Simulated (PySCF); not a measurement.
The aim was a calculation of BBr$_{2}$ (SMILES Br[B]Br), doublet, geometry from GFN2-xTB with PBE0/6-31G in PySCF.

Input for PySCF:
```python
from pyscf import gto, scf, dft

mol = gto.M(
    atom='''
Br   -1.63869422   -0.06612092   -0.00149032
B    -0.00355302    0.82485754   -0.03150358
Br    1.63920179   -0.05171587    0.00599083
''',
    basis='6-31g',
    spin=1,
    verbose=4,
)

mf = dft.UKS(mol)
mf = mf.define_xc_('0.25*HF + 0.75*PBE, PBE', xctype='GGA')
mf.kernel()
```

What the program printed (banner, timings and long lists left out):

```
PySCF version 2.14.0

[INPUT] verbose = 4
[INPUT] num. atoms = 3
[INPUT] num. electrons = 75
[INPUT] charge = 0
[INPUT] spin (= nelec alpha-beta = 2S) = 1
[INPUT] symmetry False subgroup None
[INPUT] Mole.unit = angstrom
[INPUT] Symbol           X                Y                Z      unit          X                Y                Z       unit  Magmom
[INPUT]  1 Br    -1.638694220000  -0.066120920000  -0.001490320000 AA   -3.096683277708  -0.124950429904  -0.002816296638 Bohr   0.0
[INPUT]  2 B     -0.003553020000   0.824857540000  -0.031503580000 AA   -0.006714234715   1.558754842382  -0.059533138143 Bohr   0.0
[INPUT]  3 Br     1.639201790000  -0.051715870000   0.005990830000 AA    3.097642445997  -0.097728830594   0.011321027959 Bohr   0.0

nuclear repulsion = 297.208735352489
number of shells = 27
number of NR pGTOs = 202
number of NR cGTOs = 63
basis = 6-31g
ecp = {}

******** <class 'pyscf.dft.uks.UKS'> ********
method = UKS
initial guess = minao
damping factor = 0
level_shift factor = 0
DIIS = <class 'pyscf.scf.diis.CDIIS'>
diis_start_cycle = 1
diis_space = 8
diis_damp = 0
SCF conv_tol = 1e-09
SCF conv_tol_grad = None
SCF max_cycles = 50
direct_scf = True
direct_scf_tol = 1e-13
number electrons alpha = 38  beta = 37
XC library pyscf.dft.libxc version 7.1.2
    S. Lehtola, C. Steigemann, M. J. T. Oliveira, and M. A. L. Marques,  SoftwareX 7, 1–5 (2018)
XC functionals = LDA,VWN
    P. A. M. Dirac,  Math. Proc. Cambridge Philos. Soc. 26, 376 (1930)
    F. Bloch,  Z. Phys. 57, 545 (1929)
    S. H. Vosko, L. Wilk, and M. Nusair,  Can. J. Phys. 58, 1200 (1980)
radial grids:
    Treutler-Ahlrichs [JCP 102, 346 (1995); DOI:10.1063/1.469408] (M4) radial grids

becke partition: Becke, JCP 88, 2547 (1988); DOI:10.1063/1.454033
pruning grids: <function nwchem_prune>
grids dens level: 3
symmetrized grids: False
atomic radii adjust function: <function treutler_atomic_radii_adjust>
small_rho_cutoff = 0
Set gradient conv threshold to 3.16228e-05
tot grids = 54896
init E= -5124.2371553608

cycle= 1 E= -5125.99745563046  delta_E= -1.76  |g|= 0.712  |ddm|= 1.87
cycle= 2 E= -5125.99724786254  delta_E= 0.000208  |g|= 0.644  |ddm|= 0.948
cycle= 3 E= -5126.06070341313  delta_E= -0.0635  |g|= 0.109  |ddm|= 0.598
cycle= 4 E= -5126.06907732633  delta_E= -0.00837  |g|= 0.00961  |ddm|= 0.165
cycle= 5 E= -5126.0691495053  delta_E= -7.22e-05  |g|= 0.00185  |ddm|= 0.0262
cycle= 6 E= -5126.06915250323  delta_E= -3e-06  |g|= 0.000307  |ddm|= 0.00503
cycle= 7 E= -5126.06915259365  delta_E= -9.04e-08  |g|= 4.45e-05  |ddm|= 0.000818
cycle= 8 E= -5126.06915259604  delta_E= -2.39e-09  |g|= 5.34e-06  |ddm|= 0.000177
cycle= 9 E= -5126.06915259608  delta_E= -3.64e-11  |g|= 4.94e-07  |ddm|= 2.19e-05
Extra cycle  E= -5126.06915259606  delta_E= 1.18e-11  |g|= 7.2e-07  |ddm|= 2.04e-06
converged SCF energy = -5126.06915259606  <S^2> = 0.75130778  2S+1 = 2.0013074
```

### Question
What went wrong, and how is it mended?

### Answer
The hybrid was given through define_xc_ with an HF term. The run ends without an error, but the exact-exchange term is dropped: -5126.06915 Eh against -5171.75116 Eh for the correct input. Mend: mf.xc = 'pbe0'.
```diff
 mf = dft.UKS(mol)
-mf = mf.define_xc_('0.25*HF + 0.75*PBE, PBE', xctype='GGA')
+mf.xc = 'pbe0'
 mf.kernel()
```
